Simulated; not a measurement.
The numbers below are computed, except where a source is named.
Species: Bi+. Configuration: [Hg] 6p2. Code: a radial shooting solver on a logarithmic mesh with Libxc functionals. Model: Dirac Kohn-Sham, PW91, spin-unpolarised, spherical densities, point nucleus; open shells are shared between the two j in proportion to 2j + 1.

Radial electron density D(r) = 4 pi r^2 rho(r):

```
   r/bohr * D(r) (the largest magnitude, 156, reaches the edge; | marks zero)
  0.00096 |    *
 0.001301 |      *
 0.001763 |         *
 0.002409 |              *
 0.003265 |                     *
 0.004425 |                            *
 0.006045 |                                   *
 0.008192 |                                         *
   0.0111 |                                          *
  0.01517 |                                        *
  0.02056 |                                     *
  0.02786 |                                         *
  0.03806 |                                                  *
  0.05158 |                                                      *
  0.06991 |                                              *
  0.09551 |                                            *
   0.1294 |                                                   *
   0.1754 |                                          *
   0.2397 |                             *
   0.3248 |                                  *
   0.4437 |                           *
   0.6014 |             *
    0.815 |        *
    1.113 |     *
    1.509 |  *
    2.045 |*
    2.794 |*
    3.786 *
    5.132 *
    7.011 *
    9.501 *
```

D(r) has 4 maxima, at r = 0.0106, 0.0488, 0.135, 0.346 bohr, and minima at 0.0209, 0.0868, 0.245 bohr, inside which lie 2.04, 11.06, 30.08 electrons.

Cost: the run behind this took 0.26 s (wall time) on one thread (processor not recorded).
